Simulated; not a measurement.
The numbers below are computed, except where a source is named.
Minus the highest occupied eigenvalue as an estimate of the ionisation energy, Se to Se19+. The LB94 potential has the -1/r tail that LDA and GGA lack but no energy functional. Code: a radial shooting solver on a logarithmic mesh with Libxc functionals. Model: non-relativistic Kohn-Sham, LB94 model potential, spin-polarised, spherical densities, point nucleus; open shells are filled with parallel spins first.

species      configuration     HOMO  -e(HOMO) (eV)  <r> (bohr)  IE, NIST (eV)       kind
Se       [Ar] 3d10 4s2 4p4  4p down         10.879        2.23          9.752       exp.
Se+      [Ar] 3d10 4s2 4p3    4p up         21.079        2.10          21.20       exp.
Se2+     [Ar] 3d10 4s2 4p2    4p up         31.715        1.97          31.70       exp.
Se3+     [Ar] 3d10 4s2 4p1    4p up         43.374        1.85         42.947       exp.
Se4+         [Ar] 3d10 4s2       4s         69.467        1.58           68.3  semi-emp.
Se5+         [Ar] 3d10 4s1    4s up         84.446        1.53          81.83       exp.
Se6+             [Ar] 3d10       3d         155.16       0.612         155.33       exp.
Se7+              [Ar] 3d9  3d down         187.10       0.591            184     theory
Se8+              [Ar] 3d8  3d down         220.87       0.572            219     theory
Se9+              [Ar] 3d7  3d down         256.35       0.555            255     theory
Se10+             [Ar] 3d6  3d down         293.46       0.539            291     theory
Se11+             [Ar] 3d5    3d up         340.38       0.522            343     theory
Se12+             [Ar] 3d4    3d up         381.62       0.508            383     theory
Se13+             [Ar] 3d3    3d up         424.42       0.495            426     theory
Se14+             [Ar] 3d2    3d up         468.72       0.483            473     theory
Se15+             [Ar] 3d1    3d up         514.45       0.472            517     theory
Se16+                 [Ar]       3p         646.59       0.509            651  semi-emp.
Se17+         [Ne] 3s2 3p5  3p down         690.58       0.501            693  semi-emp.
Se18+         [Ne] 3s2 3p4  3p down         735.30       0.494            740  semi-emp.
Se19+         [Ne] 3s2 3p3    3p up         787.81       0.489            798  semi-emp.

Reference values: NIST Atomic Spectra Database (exp. = measured, semi-emp. = semi-empirical, theory = theoretical value adopted there). Open shells are spherical and high-spin; term and fine-structure splittings are not resolved.

Cost: 20 timed runs behind this needed 0.06 to 2.4 s of wall time each (median 0.08 s), on one thread (processor not recorded).
